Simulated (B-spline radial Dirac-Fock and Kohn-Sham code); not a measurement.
## Ac⁶⁺: scattering cross sections and density moments

System: the Ac⁶⁺ ion, configuration [Xe] 4f14 5d10 6s2 6p3.

Input of the calculation (task.json; shells as n, l, electrons):

```json
{"items": [{
  "Z": 89,
  "q": 6,
  "cfg": [[1, 0, 2], [2, 0, 2], [2, 1, 6], [3, 0, 2], [3, 1, 6], [3, 2, 10], [4, 0, 2], [4, 1, 6], [4, 2, 10], [4, 3, 14], [5, 0, 2], [5, 1, 6], [5, 2, 10], [6, 0, 2], [6, 1, 3]],
  "A": 227,
  "rrms": 5.6697,
  "do": ["scatter"],
  "s": [0.0, 0.05, 0.1, 0.15, 0.2, 0.25, 0.3, 0.35, 0.4, 0.45, 0.5, 0.6, 0.7, 0.8, 0.9, 1.0, 1.1, 1.2, 1.4, 1.6, 1.8, 2.0, 2.5, 3.0, 3.5, 4.0, 5.0, 6.0],
  "pz": [0, 0.1, 0.2, 0.3, 0.4, 0.5, 0.6, 0.8, 1.0, 1.2, 1.4, 1.6, 1.8, 2.0, 2.5, 3.0, 4.0, 5.0, 7.0, 10.0, 15.0, 20.0, 30.0, 40.0, 60.0, 100.0],
  "hv_scatter": [1000, 10000, 17479.3, 30000, 100000, 200000, 500000, 1000000]
}]}
```

Launch: `python xray_run.py task.json out`

Calculated with a radial B-spline solver, using relativistic Hartree-Fock (Dirac-Fock) wave functions, averaged over the configuration.

| Property | Result |
| --- | --- |
| Sum of ⟨r⟩ | 39.28 bohr |
| Sum of ⟨r²⟩ | 37.33 bohr² |
| Sum of ⟨1/r⟩ | 739.06 per bohr |
| Langevin diamagnetic susceptibility | -29.6 × 10⁻⁶ cm³/mol |
| Lamb shielding (α²/3)Σ⟨1/r⟩ | 13120 ppm |

Coherent scattering is the Thomson cross section weighted by f₀², without anomalous dispersion; incoherent scattering is Klein-Nishina weighted by S. The Lamb formula is the non-relativistic shielding expression. Electron correlation is left out.

```tsv
hν (keV)	coherent (b)	incoherent (b)	incoherent per electron (b)
1	4487	0.5699	0.00687
10	2011	13.43	0.162
17.4793	1148	20.23	0.244
30	575.4	26.65	0.321
100	90.91	33.66	0.406
200	27.07	30.84	0.372
500	5.005	23.30	0.281
1000	1.318	17.32	0.209
```

Incoherent scattering overtakes coherent scattering between 100 and 200 keV.
